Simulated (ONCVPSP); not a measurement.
Before and after: ONCV potential for At (Z = 85)

| Property | Result |
| --- | --- |
| Element | At (Z = 85) |
| Generator | ONCVPSP 4.0.1 |
| Type | optimised norm-conserving Vanderbilt (ONCV) |
| Functional | PBEsol |
| Relativity | scalar-relativistic |
| Frozen core | [Kr] 4d10 4f14 |
| Valence charge | 25 |
| Reference configuration | 5s2 5p6 5d10 6s2 6p3 (charge +2) |
| Partial waves | 5s+6s: rc 1.40 bohr, ncon 5, nbas 10, qcut 10.4 1/bohr, 2 projectors; 5p+6p: rc 1.55 bohr, ncon 4, nbas 8, qcut 9.6 1/bohr, 2 projectors; 5d: rc 1.40 bohr, ncon 4, nbas 9, qcut 8.9 1/bohr, 3 projectors, debl 2.7 Ha |
| Local potential | polynomial inside 0.95 bohr (lpopt 5, dvloc0 6 Ha) |
| Core correction | Teter function, fcfact 3.75, rcfact 1.6 |

Change: fully relativistic.

Cutoffs: the cutoffs (Ha) at which the residual kinetic energy of the hardest occupied pseudo-wave falls to 1 and 0.1 mHa per electron; they do not see the model core or the augmentation charge, which bear on the density cutoff. Errors are all-electron minus pseudo energies relative to the spin-unpolarised reference configuration.

How do hardness, ghosts and transferability respond?

The potential gets neither clearly harder nor softer (40 Ha and 47 Ha → 40 Ha and 47 Ha); the s channel sets the loose cutoff, while the largest relative change is in p, which becomes harder; of the 4 tests that both files solve, the error grows in 0 and shrinks in 3 by more than 15 % and 0.3 meV (median size 13.8 → 1.0 meV); neither file shows a bound ghost.

| quantity | base | changed |
| --- | --- | --- |
| cutoff, loose | 40 Ha | 40 Ha |
| cutoff, tight | 47 Ha | 47 Ha |
| loose cutoff by channel | s 40 Ha, p 21 Ha, d 30 Ha | s 40 Ha, p 26 Ha, d 31 Ha |
| bound ghosts | none | none |
| GHOST(+) flags under 300 eV | s at 211.6 eV | s at 211.3 eV |
| error for 5s2 5p6 5d10 6s2 6p5, meV [ΔE -29.28 → -29.73 eV] | +13 | -1.4 |
| error for 5s2 5p6 5d10 6s2 6p4, meV [ΔE -18.76 → -18.99 eV] | +8.8 | -0.7 |
| error for 5s2 5p6 5d10 6s2 6p2, meV [ΔE 27.70 → 27.96 eV] | -15 | -0.3 |
| error for 5s2 5p6 5d9 6s2 6p6, meV [ΔE 5.43 → 4.48 eV] | -23 | -21 |
| s: phases at 1.42 bohr within 0.05 rad from the reference energy up to (Ha; the scan ends near 5) | to the end of the scan | to the end of the scan |
| rms error of d²Exc/dni dnj with the model core, mHa | 1.83 | 2.85 |

Time and hardware: of two timed runs behind this, the shorter took 6.3 s of wall time and the longer 9.4 s, on one thread (processor not recorded).
